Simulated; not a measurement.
Question: Coulomb parameter of the 5f shell of the californium ion Cf2+ in the model configuration [Rn] 5f9 7s1, as a second difference U = [E(n + 0.5) + E(n - 0.5) - 2 E(n)] / (0.5)^2 with all orbitals relaxed. "Bare": the charge of the atom changes with n. "Screened": the 7s shell takes up the change at fixed total charge, which measures U(5f,5f) + U(7s,7s) - 2 U(5f,7s). Calculated with a radial shooting solver on a logarithmic mesh with Libxc functionals: scalar-relativistic Kohn-Sham, PBE, spin-unpolarised, spherical densities, finite nucleus; Fermi nuclear charge, rms radius 5.84 fm (estimated from 0.836 A^(1/3) + 0.57 fm). Estimate both.

Answer: U(bare) = 14.434 eV, U(screened by 7s) = 4.398 eV, against the Slater integral F0(5f,5f) = 21.960 eV with frozen orbitals.

Timing: 5 timed runs behind this took 0.14 to 0.16 s of wall time each (median 0.15 s), on one thread (processor not recorded).
